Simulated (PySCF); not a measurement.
Species: Ga(NHMe2)Et3, C8H22GaN.
Structure used (PBE0-D3(BJ)/def2-SVP), in Å, numbered top down from 1:
```
atom  x, y, z in Å
Ga1    0.0588   -0.1376   -0.3632
N2     0.1365   -0.0498    1.8059
C3     0.8585   -1.1864    2.3685
C4    -1.1858    0.1340    2.3939
H5     0.6848    0.7973    1.9593
H6     1.8634   -1.2382    1.9294
H7     0.3273   -2.1146    2.1135
H8     0.9447   -1.1213    3.4676
H9    -1.1435    0.2216    3.4939
H10   -1.6527    1.0353    1.9760
H11   -1.8192   -0.7269    2.1363
C12    2.0309   -0.1203   -0.7387
C13    2.3329    0.1654   -2.2093
H14    2.4824   -1.0864   -0.4492
H15    2.5248    0.6438   -0.1088
H16    3.4138    0.1864   -2.4345
H17    1.8858   -0.5955   -2.8711
H18    1.9217    1.1387   -2.5261
C19   -0.8686    1.6037   -0.7269
C20   -0.1683    2.8254   -0.1390
H21   -1.9217    1.5644   -0.3947
H22   -0.9262    1.7068   -1.8256
H23   -0.6441    3.7818   -0.4192
H24   -0.1522    2.8068    0.9667
H25    0.8842    2.8858   -0.4631
C26   -0.9751   -1.8268   -0.6813
C27   -2.1146   -1.6700   -1.6861
H28   -1.3807   -2.2042    0.2766
H29   -0.2760   -2.6102   -1.0231
H30   -2.6750   -2.6067   -1.8542
H31   -2.8450   -0.9109   -1.3602
H32   -1.7460   -1.3395   -2.6715
```

The closed-shell ground state was solved at several levels (PySCF, density fitting, gas phase). Relativistic effects, spin–orbit coupling among them, are left out although an element past zinc is present.

| level | basis functions | total energy (Eh) | HOMO (eV) | LUMO (eV) | gap (eV) | dipole (D) |
| --- | --- | --- | --- | --- | --- | --- |
| B3LYP/pcSseg-1 (pcSseg-2 on Ga) | 326 | -2297.7752 | -5.98 | 0.33 | 6.31 | 4.46 |
| PBE/pcSseg-1 (pcSseg-2 on Ga) | 326 | -2296.8846 | -5.00 | -0.24 | 4.76 | 4.36 |
| PBE0/def2-SVPD | 394 | -2296.5050 | -6.22 | 0.03 | 6.25 | 4.37 |

**Question.** What might PBE0/pcSseg-1 (pcSseg-2 on Ga) (326 basis functions) give for the same quantities?

**Answer.** Total energy -2296.9862 Eh, HOMO -6.20 eV, LUMO 0.64 eV, gap 6.84 eV, dipole 4.44 D.

**Question.** Over all these levels, which gives the widest orbital gap and which the narrowest?

**Answer.** PBE0/pcSseg-1 (pcSseg-2 on Ga) (global hybrid, 25 % exact exchange) has the widest, 6.84 eV, and PBE/pcSseg-1 (pcSseg-2 on Ga) (GGA) the narrowest, 4.76 eV. The two share the basis. From the narrowest to the widest the HOMO moves by -1.20 eV and the LUMO by +0.88 eV.

**Question.** In the pcSseg-1 (pcSseg-2 on Ga) basis, how does the gap go with the fixed share of exact exchange?

**Answer.** PBE (0 %) 4.76 eV; B3LYP (20 %) 6.31 eV; PBE0 (25 %) 6.84 eV. Each rise in the share widens the gap here.

**Question.** How far do the dipole and the HOMO energy spread over the levels?

**Answer.** The dipole runs from 4.36 to 4.46 D (mean 4.41 D) and the HOMO from -6.22 to -5.00 eV.

One conformer stands for the species.

Wall times with 32 atoms in the input: B3LYP/pcSseg-1 Ga:pcSseg-2 NMR shielding, 38 s; PBE/pcSseg-1 Ga:pcSseg-2 NMR shielding, 50 s; PBE0/pcSseg-1 Ga:pcSseg-2 NMR shielding, 53 s; TDDFT PBE0/def2-SVPD, 86 s. They ran on 2 threads of AMD EPYC 9R45. The times give a sense of scale, and aren't a controlled comparison. The hosts were shared, so the times are rough.
